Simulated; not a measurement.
The numbers below are computed, except where a source is named.
Question: Isoelectronic series with 19 electrons, each ion in its NIST ground configuration. Code: a radial shooting solver on a logarithmic mesh with Libxc functionals. Model: Dirac Kohn-Sham, PBE, spin-unpolarised, spherical densities, point nucleus; open shells are shared between the two j in proportion to 2j + 1. Total energies (hartree) and orbital eigenvalues (eV) (* marks an orbital that is empty in some or all of the ions):

ion    configuration  E (hartree)     4p1/2*     4s1/2*      3d5/2      3d3/2      3p3/2      3p1/2
Ra69+       [Ar] 3d1  -19571.3254  -4894.259  -5005.100  -7993.375  -8173.544  -8511.279  -9327.509
Th71+       [Ar] 3d1  -20630.2110  -5195.694  -5311.220  -8442.495  -8642.183  -8990.101  -9904.484
U73+        [Ar] 3d1  -21728.9491  -5508.973  -5629.365  -8903.981  -9124.769  -9482.970  -10505.73
Pu75+       [Ar] 3d1  -22869.3719  -5834.550  -5960.008  -9377.849  -9621.407  -9989.991  -11132.40
Cm77+       [Ar] 3d1  -24053.5228  -6172.931  -6303.671  -9864.113  -10132.20  -10511.27  -11785.73
Fm81+       [Ar] 3d1  -26562.4563  -6890.407  -7032.451  -10873.88  -11196.71  -11597.05  -13178.27
No83+       [Ar] 3d1  -27892.7422  -7270.827  -7418.947  -11397.42  -11750.63  -12161.77  -13920.85

Estimate the row of Cf79+ ([Ar] 3d1).

Answer: E (hartree) -25283.6911; 4p1/2* -6524.675; 4s1/2* -6660.935; 3d5/2 -10362.79; 3d3/2 -10657.27; 3p3/2 -11046.92; 3p1/2 -12467.17.

Cost: 8 timed runs behind this took 0.11 s of wall time each, on one thread (processor not recorded).
